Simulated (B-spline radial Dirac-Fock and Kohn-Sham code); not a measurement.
## Lr⁷⁸⁺: scattering cross sections and density moments

System: lawrencium as Lr⁷⁸⁺ in the configuration [Ar] 3d7.

The computed values come from a radial finite-basis atomic code: relativistic Hartree-Fock (Dirac-Fock) wave functions, averaged over the configuration.

| Quantity | Value |
| --- | --- |
| Sum of ⟨r⟩ | 2.168 bohr |
| Sum of ⟨r²⟩ | 0.2677 bohr² |
| Sum of ⟨1/r⟩ | 744.77 per bohr |
| Langevin diamagnetic susceptibility | -0.212 × 10⁻⁶ cm³/mol |
| Lamb shielding (α²/3)Σ⟨1/r⟩ | 13220 ppm |

Coherent scattering is the Thomson cross section weighted by f₀², without anomalous dispersion; incoherent scattering is Klein-Nishina weighted by S. The Lamb formula is the non-relativistic shielding expression. Electron correlation is left out. A dash stands where the photon energy is too low for the impulse approximation behind that column.

```
hν (keV)  coherent (b)  incoherent (b)  incoherent per electron (b)
       2         414.9               –                            –
       5         410.5               –                            –
      10         395.3               –                            –
 17.4793         358.3               –                            –
      30         279.6               –                            –
     100         71.24           6.573                        0.263
     200         24.64           7.485                        0.299
     500         5.121           6.473                        0.259
```

Incoherent scattering overtakes coherent scattering between 200 and 500 keV.
